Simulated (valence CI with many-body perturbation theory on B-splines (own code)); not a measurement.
# Energy levels of Fl¹⁰⁹⁺

Computed by configuration interaction combined with many-body perturbation theory (CI+MBPT): three valence electrons over a frozen Dirac-Fock core [He], radial functions for each j: 11 s, 11 p, 10 d, 8 f, 5 g, 2 h, with the one-electron correlation potential Σ1 (screened to all orders), the two-electron term Σ2, the three-electron term Σ3, Breit, model QED; selected single and double excitations, second order for the rest, scaled by the run's own slope (own B-spline code, finite nucleus).

The last digits are not significant, and no measured levels were compared; by estimate large intervals hold to a few tenths of a per cent, small ones and those within an open d or f shell to about a per cent. The start configuration was taken from a lighter ion of the sequence.

Levels 181 to 225 of 226, with energies above the lowest level, (2s^2 2p1/2) J=1/2. "Leading %" is the weight of the configuration and term that name the level; weights of strongly mixed levels are sums over their largest components and can fall short. In the jj column 3d3/2^4 stands for four electrons in 3d with j = 3/2. Lifetimes count E1, E2, E3, M1 and M2 decay at the calculated energies, and are blank where another channel may lead or the interval is too uncertain; long ones can be off by a factor of two.

```csv
No.,Configuration,Term,J,E (eV),Leading %,Leading jj,Lifetime,g
181,2s 2p 3d,2D°,5/2,50521,42,2s 2p3/2 3d5/2 (100 %),115 as,1.265
182,2s 2p 3d,4D°,7/2,50525,57,2s 2p3/2 3d5/2 (100 %),78.6 as,1.251
183,2s 2p 3d,2D°,3/2,50543,39,2s 2p3/2 3d5/2 (100 %),120 as,1.158
184,2s 2p 3d,2P°,1/2,50577,81,2s 2p3/2 3d5/2 (100 %),95.1 as,0.843
185,2s 2p 3d,2F°,7/2,50674,72,2s 2p3/2 3d5/2 (100 %),224 as,1.144
186,2s 2p 3d,2D°,5/2,50700,62,2s 2p3/2 3d5/2 (100 %),66.9 as,1.129
187,2s 2p 3d,2P°,3/2,50708,68,2s 2p3/2 3d5/2 (100 %),93.2 as,1.230
188,2p2 3d,4D,7/2,50903,49,2p1/2 2p3/2 3d5/2 (100 %),665 as,1.267
189,2p2 3d,2G,9/2,50909,66,2p1/2 2p3/2 3d5/2 (100 %),694 as,1.118
190,2p2 3d,2P,3/2,50928,50,2p1/2 2p3/2 3d5/2 (100 %),123 as,1.303
191,2p2 3d,2F,5/2,50929,40,2p1/2 2p3/2 3d5/2 (100 %),121 as,1.045
192,2s2 6s,2S,1/2,50930,98,2s^2 6s (98 %),1.49 fs,1.989
193,2s2 6p,2P°,1/2,50943,98,2s^2 6p1/2 (98 %),1.86 fs,0.652
194,2p2 3d,4P,5/2,50949,45,2p1/2 2p3/2 3d5/2 (100 %),61.2 as,1.275
195,2p2 3d,2F,7/2,50953,72,2p1/2 2p3/2 3d5/2 (100 %),61.1 as,1.088
196,2p2 3d,2D,3/2,50980,59,2p1/2 2p3/2 3d5/2 (100 %),86.1 as,0.908
197,2p2 3d,2P,1/2,50983,54,2p1/2 2p3/2 3d5/2 (100 %),85.5 as,1.292
198,2s 2p 6s,4P°,1/2,51176,72,2s 2p1/2 6s (100 %),1.56 fs,2.102
199,2s 2p 6p,4D,1/2,51187,62,2s 2p1/2 6p1/2 (100 %),1.24 fs,0.500
200,2s 2p 6s,4P°,3/2,51212,56,2s 2p1/2 6s (100 %),1.53 fs,1.456
201,2s 2p 6s,2P°,1/2,51217,83,2s 2p1/2 6s (100 %),1.60 fs,0.809
202,2s 2p 6p,4D,3/2,51223,38,2s 2p1/2 6p1/2 (100 %),1.04 fs,1.010
203,2s 2p 6p,4P,1/2,51230,38,2s 2p1/2 6p1/2 (100 %),1.49 fs,1.521
204,2s2 6p,2P°,3/2,51381,98,2s^2 6p3/2 (98 %),6.30 fs,1.324
205,2s2 6d,2D,3/2,51390,98,2s^2 6d3/2 (98 %),619 as,0.790
206,2s2 6d,2D,5/2,51486,98,2s^2 6d5/2 (98 %),776 as,1.191
207,2s2 6f,2F°,5/2,51490,98,2s^2 6f5/2 (98 %),1.35 fs,0.847
208,2s2 6f,2F°,7/2,51534,98,2s^2 6f7/2 (98 %),1.46 fs,1.134
209,2s2 6g,2G,7/2,51534,98,2s^2 6g7/2 (98 %),2.54 fs,0.879
210,2s2 6g,2G,9/2,51560,98,2s^2 6g9/2 (98 %),2.64 fs,1.102
211,2s2 6h,2H°,9/2,51560,98,2s^2 6h9/2 (98 %),3.98 fs,0.900
212,2s2 6h,2H°,11/2,51576,98,2s^2 6h11/2 (98 %),4.06 fs,1.082
213,2s 2p 6p,4P,3/2,51627,29,2s 2p1/2 6p3/2 (100 %),3.55 fs,1.340
214,2s 2p 6d,4F°,3/2,51634,51,2s 2p1/2 6d3/2 (100 %),1.00 fs,0.747
215,2s 2p 6p,2P,1/2,51663,44,2s 2p1/2 6p3/2 (98 %),1.92 fs,1.426
216,2s 2p 6p,2D,5/2,51663,44,2s 2p1/2 6p3/2 (100 %),6.61 fs,1.270
217,2s 2p 6p,2D,3/2,51664,37,2s 2p1/2 6p3/2 (100 %),2.63 fs,1.272
218,2s 2p 6d,2F°,5/2,51670,40,2s 2p1/2 6d3/2 (100 %),1.92 fs,0.951
219,2s 2p 6d,2D°,3/2,51672,29,2s 2p1/2 6d3/2 (100 %),649 as,0.941
220,2s 2p 6d,4D°,1/2,51672,50,2s 2p1/2 6d3/2 (99 %),451 as,0.525
221,2p2 6s,4P,1/2,51706,43,2p1/2^2 6s (95 %),1.65 fs,1.976
222,2p2 6p,2P°,1/2,51714,47,2p1/2^2 6p1/2 (96 %),1.06 fs,0.650
223,2s 2p 6d,4D°,5/2,51731,26,2s 2p1/2 6d5/2 (100 %),768 as,1.205
224,2s 2p 6f,4G,5/2,51734,44,2s 2p1/2 6f5/2 (100 %),1.40 fs,0.843
225,2s 2p 6d,2F°,7/2,51767,44,2s 2p1/2 6d5/2 (100 %),767 as,1.191
```

The calculation behind this took 2.1 min of wall time on one thread of Arm Neoverse V1. The host was shared with other jobs.
